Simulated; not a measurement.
The numbers below are computed, except where a source is named.
Correlation energies from several functionals, in hartree. Species: Ba [Xe] 6s2; Mc [Rn] 5f14 6d10 7s2 7p3; Be+ [He] 2s1. Code: a radial shooting solver on a logarithmic mesh with Libxc functionals. Model: non-relativistic Kohn-Sham, LDA (Slater exchange, Perdew-Wang correlation), spin-polarised, spherical densities, point nucleus. Every spin shell is full or empty, so the densities are truly spherical. Functionals are evaluated on that one density, not self-consistently.

[
 {"functional": "PW92", "Ba": "-5.3565", "Mc": "-12.518", "Be+": "-0.17228"},
 {"functional": "VWN5", "Ba": "-5.3789", "Mc": "-12.566", "Be+": "-0.17312"},
 {"functional": "PBE", "Ba": "-3.0077", "Mc": "-7.6173", "Be+": "-0.053690"},
 {"functional": "LYP", "Ba": "-2.8333", "Mc": "-6.3915", "Be+": "-0.061535"},
 {"functional": "P86", "Ba": "-3.4216", "Mc": "-8.5151", "Be+": "-0.054592"},
 {"functional": "TPSS", "Ba": "-3.0102", "Mc": "-7.6093", "Be+": "-0.051880"},
 {"functional": "SCAN", "Ba": "-3.0190", "Mc": "-7.6722", "Be+": "-0.050331"},
 {"functional": "r2SCAN", "Ba": "-3.0382", "Mc": "-7.6740", "Be+": "-0.050397"}
]

Run times: 3 timed runs behind this needed 0.05 to 0.24 s of wall time each, on one thread (processor not recorded).
